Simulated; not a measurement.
`B[SiH](O)C=O` + `[SiH3]BO[SiH3]` → `B[SiH](O)[SiH3]` + `O=CBO[SiH3]`  (redistribution)

Gas-phase electronic energies from the program, PBE0-D4/def2-TZVP geometries. CCSD(T)/CBS adds triple-zeta CCSD(T) − MP2 to the extrapolated MP2 energy (def2 sets, frozen cores). Functionals use def2-TZVPP. Each species was taken in one conformer, which may not be the lowest.

| level | ΔE (kcal/mol) |
| --- | --- |
| ωB97X-V | -8.1 |
| ωB97M-V | -8.2 |
| PBE | -7.2 |
| HF/def2-TZVPP | -6.2 |
| MP2/def2-TZVPP | -8.5 |
| SCS-MP2/def2-TZVPP | -7.9 |
| HF/CBS(def2) | -6.1 |
| MP2/CBS(def2) | -8.5 |

Q: What does CCSD(T)/CBS give? (Estimate.)

A: The calculation gave: -8.2 kcal/mol. The listed levels differ from it by 0.1, 0.0, 1.0, 2.0, -0.3, 0.3, 2.1, -0.3 kcal/mol.

Largest T1 diagnostic among the species: 0.016.

The D4 term adds −1.1 kcal/mol with B3LYP and −0.6 kcal/mol with PBE0; it sums over pairs of atoms, weighted by their polarisabilities, and B3LYP, whose exchange is more repulsive, gets the larger term. From PBE to PBE0 (25 % exact exchange), in def2-TZVPP and without D4, ΔE moves by −0.9 kcal/mol.

B3LYP here is the variant with VWN-RPA as its local correlation; programs differ in this.

CCSD(T)/CBS has its own doubt, a few kJ/mol and more with outer-core shells, so smaller differences from it don't rank the levels.

Wall-clock times of runs on species here (10 to 11 atoms): PBE0-D4/def2-TZVPP single point (4 runs), 1.6 to 4.3 s each; CCSD(T)/def2-TZVPP single point (4 runs), 55 s to 9.7 min each. They ran on 2 to 4 threads of Arm Neoverse V2 or Intel Xeon Platinum 8488C (where recorded). Some hosts were shared with other jobs. The program was a development build.
